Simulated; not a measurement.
S (SMILES [S+]), charge +1, quartet.

The program was given this input:
Input:
```yaml
crystal:
  periodic: [false, false, false]
  atoms:
    - {symbol: S, position_ang: [0.00000000, 0.00000000, 0.00000000]}
basis:
  gaussian:
    orbitals: 6-311G__.json
hamiltonian:
  xc: blyp
total_charge: 1
magnetization: {spin_polarized: true, initial_magnetization: 3}
```
The basis file holds 6-311G** in the JSON format of the Basis Set Exchange, with Cartesian d functions (six per shell).

Q: Predict the total energy from BLYP/6-311G**.

A: -397.7362 Eh

Q: Predict the number of basis functions from BLYP/6-311G**.

A: 27

Q: Predict the <S^2> from BLYP/6-311G**.

A: 3.751
